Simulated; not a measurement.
Reactions of ClGeH₅SSi (`Cl[SiH2][S][GeH3]`).

Computed with an electronic-structure code on PBE0-D4/def2-TZVP structures; ΔE is electronic, products minus reactants. CCSD(T)/CBS adds triple-zeta CCSD(T) − MP2 to the extrapolated MP2 energy (def2 sets, frozen cores). This one scheme is used for every species. Functionals use def2-TZVPP. B3LYP here is the variant with VWN-RPA as its local correlation; programs differ in this. For Ge, Se outer-core shells are correlated without core-valence functions, which leaves a few kJ/mol of doubt a bond. Scalar relativity is left out up to krypton. One conformer a species, not always the lowest. Close contacts that the SMILES don't draw, and that count in the energies: Cl···Al 2.56 Å in `C[CH]([AlH2])[SiH2]Cl`.

```
                                                                     reaction  MP2/CBS(def2) (kJ/mol)  ωB97X-V (kJ/mol)  B3LYP-D4 (kJ/mol)
                    `Cl[SiH2][S][GeH3]` + `OCS` → `OC[S][GeH3]` + `S[SiH2]Cl`                       0                -2                 -5
    `Cl[SiH2][S][GeH3]` + `[NH2][GeH3]` → `Cl[SiH2][NH][GeH3]` + `[SH][GeH3]`                      -7               -13                -14
           `Cl[SiH2][S][GeH3]` + `N[SiH3]` → `[SiH3]N[SiH2]Cl` + `[SH][GeH3]`                      -3               -10                -11
       `Cl[SiH2][S][GeH3]` + `CN[SiH3]` → `CN([SiH3])[SiH2]Cl` + `[SH][GeH3]`                      -6               -10                -12
      `Cl[SiH2][S][GeH3]` + `O[SiH](F)F` → `F[SiH](F)[O][GeH3]` + `S[SiH2]Cl`                      14                 3                  4
  `Cl[SiH2][S][GeH3]` + `[SiH3][SiH2]S` → `S[SiH2][SiH2][GeH3]` + `S[SiH2]Cl`                      27                23                 20
                   `Cl[SiH2][S][GeH3]` + `C=C` → `C=[CH][GeH3]` + `S[SiH2]Cl`                      64                60                 62
`Cl[SiH2][S][GeH3]` + `C[CH2][AlH2]` → `C[CH]([AlH2])[SiH2]Cl` + `[SH][GeH3]`                      32                26                 30
       `Cl[SiH2][S][GeH3]` + `[GeH3][SeH]` → `[GeH3][Se][GeH3]` + `S[SiH2]Cl`                     -16               -14                -16
`Cl[SiH2][S][GeH3]` + `[CH3][Zn][CH2]O` → `[CH3][Zn][SiH2]Cl` + `OC[S][GeH3]`                      55                39                 38
```

Task: Give the CCSD(T)/CBS values in the same order. (Best estimate.)

Result: The calculation gave: -1, -11, -7, -9, 9, 22, 61, 29, -15, 44 kJ/mol.

Largest T1 diagnostic: 0.013, for `[CH3][Zn][CH2]O`.

Wall times of runs on species here (6 to 13 atoms): PBE0-D4/def2-TZVPP single point (23 runs), 0.5 to 5.5 s each; B3LYP-D4/def2-TZVPP single point (23 runs), 0.85 to 8 s each; wB97X-V/def2-TZVPP single point (23 runs), 1.5 to 14 s each; PBE0-D4/def2-TZVP relaxation (23 runs), 2.9 to 95 s each; CCSD(T)/def2-TZVPP single point (21 runs), 2.7 s to 6.3 min each; PBE0-D4/def2-TZVP vibrational analysis (19 runs), 12 s to 3.6 min each. They ran on 2 to 4 threads of various AMD EPYC, Arm Neoverse and Intel Xeon processors (where recorded). Some hosts were shared with other jobs. The program was a development build.
